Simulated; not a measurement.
Results of a calculation; reference values are marked as such.
Species: the germanium ion Ge3+. Configuration: [Ar] 3d10 4s1. Level of theory: Dirac Kohn-Sham, OLYP, spin-unpolarised, spherical densities, finite nucleus; Fermi nuclear charge, rms radius 4.0742 fm (a radial shooting solver on a logarithmic mesh with Libxc functionals).

Normalised radial functions P(r) = r R(r) (large component), r in bohr:

```
   r/bohr * 2p3/2, o 3s1/2, + 3d5/2 (the largest magnitude, 2.26, reaches the edge; | marks zero, & curves that meet)
 0.001572                             &o
 0.002048                             &o
 0.002666                             &o
 0.003444                             & o
 0.004485                             & o
 0.005839                             &  o
 0.007604                             +* o
 0.009822                             +*  o
  0.01279                             + * o
  0.01665                             + *  o
  0.02169                             +   *o
  0.02801                             +    o*
  0.03648                             +   o   *
   0.0475                             +  o        *
  0.06185                             o+              *
  0.07989                         o   |+                   *
    0.104                      o      | +                      *
   0.1355                    o        |   +                      *
   0.1764                     o       |     +                   *
   0.2278                          o  |       +            *
   0.2967                             |    o     +   *
   0.3863                             |       *   o+
    0.503                             |  *          +  o
    0.655                             |*           +  o
   0.8461                             *          &
    1.102                             *     o +
    1.435                             * o  +
    1.868                             & +
    2.413                             &+
    3.142                             &
    4.091                             &
    5.327                             &
```

2p3/2: eigenvalue -1223.4 eV, 0 radial nodes, <r> = 0.185 bohr, 90 % of the charge inside 0.302 bohr. 3s1/2: eigenvalue -202.92 eV, 2 radial nodes at r = 0.0608, 0.257 bohr, <r> = 0.624 bohr, 90 % of the charge inside 0.932 bohr. 3d5/2: eigenvalue -63.209 eV, 0 radial nodes, <r> = 0.722 bohr, 90 % of the charge inside 1.22 bohr.

Run time: the run behind this took 0.1 s on one thread (processor not recorded).
